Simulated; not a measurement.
Ideal-gas functions of `[SiH2]1[Se][Se]1` at 800 K and 1 bar, from a frequency run at PBE0-D4/def2-TZVP.

Molar mass 188.02 g/mol, point group C2v (symmetry number 2), electronic degeneracy 1, moments of inertia 99.336, 234.976, 328.184 u Å². Harmonic wavenumbers (cm⁻¹, unscaled): 264, 346, 492, 508, 566, 676, 950, 2253, 2273.

Use S(trans) = R[1.5 ln M + 2.5 ln T − 1.1517]; rotational temperatures θ = 24.2544 K / I; S(rot) = R[ln(√π/σ · √(T³/θAθBθC)) + 1.5]; for each mode x = 1.438777 ν̃/T, S = R[x/(eˣ − 1) − ln(1 − e⁻ˣ)] and H = RT x/(eˣ − 1); 1 cm⁻¹ = 0.0119627 kJ/mol; R = 8.31446 J/(mol·K).

**Question.** By hand: the entropy, in J/(mol·K).

**Answer.** Translation 194.7. Rotation: θ = 0.2442, 0.1032, 0.0739 K, giving 121.0. Vibration, mode by mode: 14.59, 12.39, 9.60, 9.35, 8.52, 7.18, 4.80, 0.74, 0.72, in all 67.9. Electronic 0.0. Sum 383.6 J/(mol·K).

**Question.** By hand: H − E and G − E in kJ/mol, counted from the electronic energy.

**Answer.** Zero-point energy ½ × 8328 × 0.0119627 = 49.8; thermal vibration 28.9; translation, rotation and pV give 4 RT = 26.6. H − E = 105.3 kJ/mol, and G − E = 105.3 − 800 × 383.6/1000 = -201.6 kJ/mol.

Vibration gives 18 % of the entropy.

Wall times of runs on this molecule (5 atoms): PBE0-D4/def2-TZVP relaxation, 12 s; PBE0-D4/def2-TZVP vibrational analysis, 42 s. They ran on 2 threads of Intel Xeon Platinum 8488C. The hosts were shared with other jobs. The program was a development build.
